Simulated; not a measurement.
Abstraction of H: B2NH5 + CH4BO2 → B2NH4 + CH5BO2

Species: B2NH5 `BNB`, singlet; CH4BO2 `CO[B]O`, doublet; B2NH4 `B[N]B`, doublet; CH5BO2 `COBO`, singlet. A radical takes H: the energy is the difference in strength between the N–H bond broken and the B–H bond made.

Shapes, held fixed at every level: PBE0-D4/def2-TZVP. Flexible molecules stand in one conformer, not always the lowest. Programs: an electronic-structure code. Electronic energies: no zero-point or thermal term.

| level | kind | ΔE (kJ/mol) | less CCSD(T)/CBS estimate | core time (sum over the molecules) |
| --- | --- | --- | --- | --- |
| MP2/def2-TZVPP | perturbation theory | +17.9 | +25.3 | – |
| HF/def2-TZVPP | Hartree–Fock | -20.7 | -13.3 | – |
| PBE0-D4/def2-TZVPP | global hybrid | -17.9 | -10.5 | 16 s |
| wB97M-V/def2-TZVPP | range-separated hybrid | -23.1 | -15.7 | 52 s |
| B2PLYP/def2-TZVPP | double hybrid | -18.2 | -10.8 | 26 s |
| CCSD(T)/def2-TZVPP | coupled cluster or CI | -9.5 | -2.1 | 3.2 min |
| CCSD(T)/CBS estimate | coupled cluster or CI | -7.4 | 0.0 | 5.6 min |

The highest level, CCSD(T)/CBS estimate, gives ΔE = -7.4 kJ/mol; the levels span -23.1 to +17.9. They disagree on the sign: 1 of 7 are positive. The column of differences is taken from that level and isn't an error. No measured value is set beside it here. Open shells run unrestricted. The CBS estimate extrapolates MP2 from def2-TZVPP and def2-QZVPP and adds CCSD(T) − MP2 in the triple-zeta set, cores frozen. Core time is wall time times threads, on shared x86 and Arm servers, and rough.

Run times: 19 of the runs behind this (inputs of 7 to 9 atoms) took 0.85 to 74 s of wall time each (median 5.5 s), on 2 threads of AMD EPYC 7R13 (where recorded), plus one NVIDIA H100 GPU for one of the runs. For example: PBE0-D4/def2-TZVPP single point (4 runs), 0.85 to 3.4 s each on 2 threads; PBE0-D4/def2-TZVP vibrational analysis (3 runs), 24 to 74 s each on 2 threads. This isn't a like-for-like benchmark. Some hosts and some GPUs were shared with other jobs. The program was a development build.
